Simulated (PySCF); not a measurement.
Ga(H)(OH)2(OH2) (GaH5O3), SMILES O.[OH][GaH][OH] (of its parts, which are bonded in the computed structure), neutral, multiplicity 1. Atoms are numbered in the order given.

```xyz
9

Ga     0.3118     0.3660     0.0000
H      1.7438     0.9819     0.0000
O     -0.7261     0.2313     1.4834
H     -0.4451     0.7337     2.2521
O     -0.7261     0.2313    -1.4834
H     -0.4451     0.7337    -2.2521
O      0.2283    -1.7470     0.0000
H     -0.3641    -1.7592    -0.7748
H     -0.3641    -1.7592     0.7748
```
Charge 0, spin multiplicity 1.

Geometry: PBE0-D3(BJ)/def2-SVP. The structure was generated by enumeration; whether it is a known compound was not checked. One conformer was computed; it need not be the lowest.

Method: PBE/def2-TZVP (PySCF).

Symmetry labels are those of the subgroup Cs that the program uses (full group Cs).

Question: List the valence orbital energies around the gap with their symmetry. (Estimate from the structure and the level; the computed values follow.)

Answer: 
```tsv
orbital	symmetry	energy (eV)
HOMO−7	A'	-11.06
HOMO−6	A"	-10.54
HOMO−5	A'	-9.41
HOMO−4	A'	-8.99
HOMO−3	A"	-7.59
HOMO−2	A'	-7.19
HOMO−1	A'	-6.61
HOMO	A"	-6.55
LUMO	A'	-0.61
LUMO+1	A'	-0.14
LUMO+2	A"	0.21
LUMO+3	A'	1.27
```
